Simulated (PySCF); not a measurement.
Members of one family of related compounds. The calculation used PySCF 2.14.0, density-fitted response routines, TDDFT CAM-B3LYP/def2-SVPD, vertical, gas phase, core orbitals frozen in the response. Geometries: PBE0-D3(BJ)/def2-SVP; one conformer of each isolated species. Triplets are in the Tamm–Dancoff approximation. Atoms past krypton carry core potentials; spin–orbit coupling is left out.

Question: Rank by computed lowest singlet excitation energy, highest first.
A. `C=C[Si](F)(F)C=C` (Si(vinyl)2F2)
B. `C=C[Si](Br)(Br)C=C` (Si(vinyl)2Br2)
C. `C(C)N[Si](C=C)(C=C)NCC` (Si(vinyl)2(NHEt)2)
D. `C=C[Si](I)(I)C=C` (Si(vinyl)2I2)
E. `C=C[Si]([SiH3])([SiH3])C=C` (Si(vinyl)2(SiH3)2)

Answer: A (6.37 eV), B (6.09 eV), E (5.95 eV), C (5.37 eV), D (5.09 eV).

| SMILES | S1 (eV) | f (S1) | first f ≥ 0.01 (nm) | LUMO (eV) | α (au) | T1 (eV) | S1 mainly |
| --- | --- | --- | --- | --- | --- | --- | --- |
| C=C[Si](F)(F)C=C | 6.37 | 0.118 | 195 | -0.19 | 71.3 | 4.12 | H-2→L (58%) |
| C=C[Si](Br)(Br)C=C | 6.09 | 0.018 | 204 | -0.33 | 115.4 | 4.10 | H-2→L (53%) |
| C=C[Si]([SiH3])([SiH3])C=C | 5.95 | 0.056 | 208 | 0.38 | 139.6 | 4.09 | H→L (52%) |
| C=C[Si](C=C)(NCC)NCC | 5.37 | 0.008 | 229 | 0.42 | 137.8 | 4.06 | H-1→L (85%) |
| C=C[Si](I)(I)C=C | 5.09 | 0.028 | 244 | -0.58 | 144.5 | 4.06 | H→L (83%) |

H and L stand for HOMO and LUMO.

Time and hardware: 5 timed runs behind this (TDDFT CAM-B3LYP/def2-SVPD; inputs of 13 to 29 atoms) took 2.1 to 13 min of wall time each (median 7.7 min), on 1 to 2 threads of various AMD EPYC, Arm Neoverse and Intel Xeon processors. The hosts were shared, so the times are rough.
